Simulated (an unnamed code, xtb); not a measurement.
PBE against PBE0 for SiO(OH)2, multiplicity 1. Each level is taken at its own relaxed geometries (xtb for GFN2-xTB; the unnamed code for the rest; where no basis is named, def2-TZVP; correlated levels with the program's default frozen cores; DFT functionals carry a dispersion term only where D3 is named).

The structure compared is the lowest at PBE0 among those that both levels reach and that pass the checks made (modes over 15 cm⁻¹, clear bonding, no singlet with degenerate open orbitals and, where defined, T1 under 0.022 for singlets or 0.03 for open shells and <S²> within 0.1 of the pure value). Its geometry at PBE0:

```xyz
6

Si     0.2614     0.0000     0.0194
O      1.7693     0.0000     0.1314
O     -0.7274     1.2714    -0.0541
H     -0.2880     2.1254    -0.0214
O     -0.7274    -1.2714    -0.0541
H     -0.2880    -2.1254    -0.0214
```
Charge 0, spin multiplicity 1.

| quantity | GFN2-xTB | PBE | PBE0 | MP2 | PBE − PBE0 |
|---|---|---|---|---|---|
| O=[Si](O)O (Cs) above O=[Si](O)O (C2v) [another conformation or arrangement] (kcal/mol) | -2.2 | 1.4 | 1.4 | 1.4 | 0.0 |
| mean O–H bond (Å) | 0.954 | 0.972 | 0.961 | 0.966 | +0.011 |
| shortest O–Si bond (Å) | 1.506 | 1.531 | 1.512 | 1.525 | +0.019 |
| longest O–Si bond (Å) | 1.605 | 1.634 | 1.612 | 1.620 | +0.021 |
| highest mode (cm⁻¹) | 3676 | 3741 | 3900 | 3848 | -159 |
| harmonic zero-point energy (kcal/mol) | 19.82 | 20.04 | 20.90 | 20.72 | -0.86 |

Energy differences are electronic, without zero-point terms. The ab initio and DFT runs are restricted. MP2 started from a stationary point reached with PBE/def2-TZVP. Only some starts were tried; other isomers or loose complexes may lie lower. Modes are matched by rank, not by symmetry. 

PBE0 is itself an approximate functional, so these are differences between two approximations. Differences are taken before rounding.
Bonds are judged by distance (1.2 times the sum of covalent radii, 1.32 for bridging hydrogen, 1.5 where pieces are held stiffly; atoms across a flat four-ring of two O, N, S or halogen bridges, and doubly bridged s-block atoms, are not joined).
